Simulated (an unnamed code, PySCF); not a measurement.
## Dy(NCS)3 in two programs

Dy(NCS)3 (singlet in the valence; each metal's 4f electrons, 9 of them, lie in its core potential, out of spins and levels), relaxed with PySCF 2.14.0, RKS TPSS, Dy lcecp-1-SVP with ECP55, N def2-SVP, C def2-SVP, S def2-SVP; non-relativistic Hamiltonian with scalar-relativistic core potentials where named; density fitting; no spin-orbit coupling:

```xyz
10

Dy    0.0000    0.0000    0.0000
N     2.1940    0.0000    0.0000
C     3.4101    0.0001    0.0000
S     4.9974    0.0001    0.0000
N    -1.0970    1.9001    0.0000
C    -1.7051    2.9532    0.0000
S    -2.4988    4.3279    0.0000
N    -1.0970   -1.9001    0.0000
C    -1.7050   -2.9532    0.0000
S    -2.4987   -4.3280    0.0000
```

There the HOMO–LUMO gap is 2.84 eV. The 4f levels lie in the core potential and are missing.

The same geometry by the unnamed code (PBE, PAW with the 4f shell of lanthanides and the 5f shell of actinides in the valence, a periodic box with 9 Å of vacuum; gaps over both spins; site moments in spheres, but by Gaussian weights under spin-orbit coupling, so that the two can't be compared; unpaired electrons at the start: 5, along z under spin-orbit coupling; the open shells may stand above their lowest state):

```
spin-orbit coupling  U on f (eV)  gap (eV)  spin moment on Dy1 (μB)  orbital moment of its f shell (μB)  largest force component (eV/Å)
            without            0      0.27                     4.65                                   –                            0.60
               with            0      0.02                     4.45                                1.90                            0.62
            without            5      1.22                     4.86                                   –                            0.31
```

What does the run with spin-orbit coupling and with U = 5 eV give?

gap (eV): 1.26, spin moment on Dy1 (μB): 4.69, orbital moment of its f shell (μB): 2.01, largest force component (eV/Å): 0.31. It took 9.8 min on 4 threads of Arm Neoverse V1, with other jobs on the host, peak memory 5.4 GiB.

Some levels of the plane-wave runs are partly filled under the smearing, so their gaps are between more and less than half filled ones.

Semilocal functionals tend to give orbital moments well under those of Hund's rules.

Without U the plane-wave gap ends on 4f levels, which the Gaussian run lacks; U moves filled and empty 4f levels apart, though the lowest empty ones can remain 4f.

The spin-orbit runs use fully relativistic datasets of their own, so changes of a few hundredths of an eV needn't come from the coupling.

No frequency check is given that shows the relaxed geometry to be a minimum. An lcecp potential fixes the number of 4f electrons, so in runs with it no electron can move into or out of that shell.
